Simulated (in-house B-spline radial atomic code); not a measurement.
Orbital energies and mean radii along the 22-electron series, configuration 1s2 2s2 2p6 3s2 3p6 3d3/2(4). The effective charge is n√(-2ε), a non-relativistic measure. Computed with a B-spline radial code for spherical atoms: Dirac-Hartree-Fock, jj configuration that fills j = l - 1/2 first, finite nuclei.

```csv
ion,Z,energy of 2p1/2 (Eh),mean radius of 2p1/2 (bohr),energy of 3d3/2 (Eh),mean radius of 3d3/2 (bohr),energy of 3p1/2 (Eh),mean radius of 3p1/2 (bohr),effective charge of 2p1/2
Tm47+,69,-459.44,0.069737,-149.98,0.18188,-169.53,0.19826,60.626
Yb48+,70,?,?,?,?,?,?,?
Lu49+,71,-494.43,0.067084,-162.05,0.17533,-183.33,0.1907,62.892
Hf50+,72,-512.53,0.06581,-168.26,0.17221,-190.47,0.18709,64.033
Ta51+,73,-531.05,0.064568,-174.6,0.1692,-197.77,0.18359,65.18
W52+,74,-549.99,0.063357,-181.05,0.16628,-205.23,0.18019,66.332
Re53+,75,-569.35,0.062176,-187.63,0.16346,-212.85,0.17689,67.49
Os54+,76,?,?,?,?,?,?,?
Ir55+,77,-609.41,0.059897,-201.15,0.15807,-228.62,0.17055,69.823
Pt56+,78,-630.11,0.058797,-208.09,0.1555,-236.76,0.16751,70.999
Au57+,79,-651.27,0.057722,-215.15,0.15301,-245.07,0.16455,72.181
Hg58+,80,?,?,?,?,?,?,?
Tl59+,81,-695.02,0.055642,-229.65,0.14823,-262.24,0.15885,74.567
Pb60+,82,-717.63,0.054635,-237.08,0.14594,-271.11,0.15611,75.77
Bi61+,83,-740.74,0.053649,-244.64,0.14372,-280.16,0.15343,76.98
Po62+,84,-764.37,0.052683,-252.32,0.14155,-289.4,0.15082,78.198
At63+,85,-788.52,0.051736,-260.12,0.13945,-298.83,0.14826,79.424
```

Task: Fill in the row of Yb48+.

Result: energy of 2p1/2 (Eh): -476.73; mean radius of 2p1/2 (bohr): 0.068393; energy of 3d3/2 (Eh): -155.95; mean radius of 3d3/2 (bohr): 0.17855; energy of 3p1/2 (Eh): -176.35; mean radius of 3p1/2 (bohr): 0.19442; effective charge of 2p1/2: 61.756.

Task: Fill in the row of Os54+.

Result: energy of 2p1/2 (Eh): -589.16; mean radius of 2p1/2 (bohr): 0.061023; energy of 3d3/2 (Eh): -194.33; mean radius of 3d3/2 (bohr): 0.16073; energy of 3p1/2 (Eh): -220.65; mean radius of 3p1/2 (bohr): 0.17367; effective charge of 2p1/2: 68.653.

Task: Fill in the row of Hg58+.

Result: energy of 2p1/2 (Eh): -672.91; mean radius of 2p1/2 (bohr): 0.05667; energy of 3d3/2 (Eh): -222.34; mean radius of 3d3/2 (bohr): 0.15058; energy of 3p1/2 (Eh): -253.57; mean radius of 3p1/2 (bohr): 0.16166; effective charge of 2p1/2: 73.371.

Task: How does the screening of 2p1/2 change?

Result: Z less the effective charge goes from 8.37 at Z = 69 to 5.58 at Z = 85; as the effective charge is taken from the energy by the non-relativistic formula, relativistic binding enters this too.

Timing: 17 timed runs behind this took 0.18 to 0.32 s of wall time each (median 0.26 s), on one thread (processor not recorded).
